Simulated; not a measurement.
Reactions of CH10BNSi2 (`NB([SiH3])C[SiH3]`).

Calculated with an electronic-structure code (gas phase, PBE0-D4/def2-TZVP geometries, no zero-point term in ΔE). CBS: MP2 limit from def2 TZ/QZ plus the TZ coupled-cluster correction, frozen cores. This one scheme is used for every species. DFT in def2-TZVPP. Elements past krypton have def2 core potentials. For Ga, Te outer-core shells are correlated without core-valence functions, which leaves a few kJ/mol of doubt a bond. Scalar relativity is left out up to krypton. One conformer a species, not always the lowest. Close contacts that the SMILES don't draw, and that count in the energies: Zn···N 2.18 Å in `NB([SiH3])[O][ZnH]`.

```tsv
reaction	CCSD(T)/CBS(def2) (kJ/mol)
`NB([SiH3])C[SiH3]` + `[SiH3][TeH]` → `[SiH3][SiH2][TeH]` + `CB(N)[SiH3]`	?
`NB([SiH3])C[SiH3]` + `BC=C` → `BB(N)[SiH3]` + `C=CC[SiH3]`	87
`NB([SiH3])C[SiH3]` + `CNBO` → `OBN[SiH3]` + `CB(N)C[SiH3]`	-142
`NB([SiH3])C[SiH3]` + `C[CH2][GaH][Cl]` → `[SiH3][CH2][GaH][Cl]` + `CB(N)C[SiH3]`	-82
`NB([SiH3])C[SiH3]` + `CSCF` → `FCSC[SiH3]` + `CB(N)[SiH3]`	?
`NB([SiH3])C[SiH3]` + `O[SiH2]F` → `F[SiH2]O[SiH3]` + `CB(N)[SiH3]`	-96
`NB([SiH3])C[SiH3]` + `F[SiH2]P` → `F[SiH2]P[SiH3]` + `CB(N)[SiH3]`	-22
`NB([SiH3])C[SiH3]` + `CC(C)S` → `CC(C)S[SiH3]` + `CB(N)[SiH3]`	?
`NB([SiH3])C[SiH3]` + `C[O][ZnH]` → `NB([SiH3])[O][ZnH]` + `CC[SiH3]`	-140
`NB([SiH3])C[SiH3]` + BH₃ → `BB(N)[SiH3]` + `C[SiH3]`	21
```

Problem. Fill in the missing values. (Best estimate.)

Solution. The calculation gave: `NB([SiH3])C[SiH3]` + `[SiH3][TeH]` → `[SiH3][SiH2][TeH]` + `CB(N)[SiH3]`: -0.8 kJ/mol; `NB([SiH3])C[SiH3]` + `CSCF` → `FCSC[SiH3]` + `CB(N)[SiH3]`: +12.9 kJ/mol; `NB([SiH3])C[SiH3]` + `CC(C)S` → `CC(C)S[SiH3]` + `CB(N)[SiH3]`: -49.1 kJ/mol.

Largest T1 diagnostic: 0.017, for `C[O][ZnH]`.

Wall times of runs on species here (4 to 15 atoms): PBE0-D4/def2-TZVPP single point (25 runs), 0.45 to 6 s each on 2 to 4 threads, plus one NVIDIA H100 GPU for one of the runs; PBE0-D4/def2-TZVP vibrational analysis (22 runs), 3.5 s to 4.4 min each on 2 to 4 threads. They ran on various AMD EPYC, Arm Neoverse and Intel Xeon processors (where recorded). Some hosts and some GPUs were shared, and the program was a development build.
